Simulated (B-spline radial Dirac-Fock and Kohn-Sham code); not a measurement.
Method: Dirac-Fock ΔSCF + Breit + QED. Computed with a B-spline atomic structure program. Free neutral atoms.

**Question.** Order these X-ray lines by photon energy, lowest first.
A. Cm Kβ1
B. Ta Kβ1
C. Am Kβ1
D. Fr Kβ3
E. Th Kα1
F. Fr Kβ2'

**Answer.** B (65212.2 eV), E (93342.3 eV), D (96802.0 eV), F (100282.9 eV), C (120261.0 eV), A (123382.7 eV).
